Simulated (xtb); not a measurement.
xtb input:

```bash
xtb mol.xyz --gfn 2 --ohess tight --chrg 0 --uhf 0
```
mol.xyz:
```
10

N     -0.21552843    -0.06595157    -1.71560723
Si    -0.00054260     0.01396852    -0.01873496
O     -1.10361999    -0.90788557     0.80686788
O     -0.18888961     1.53923053     0.54955948
O      1.48609368    -0.63178356     0.39880401
H     -0.98557016     0.37786873    -2.10361584
H      0.03935337    -0.89296531    -2.16710153
H     -1.06421058    -0.93684004     1.79949957
H      0.32507935     2.19315755     0.08253745
H      2.27161628    -0.28778248     0.01245515
```

### Question
What final total energy does it print?

### Answer
-19.55261 Eh (GFN2-xTB).
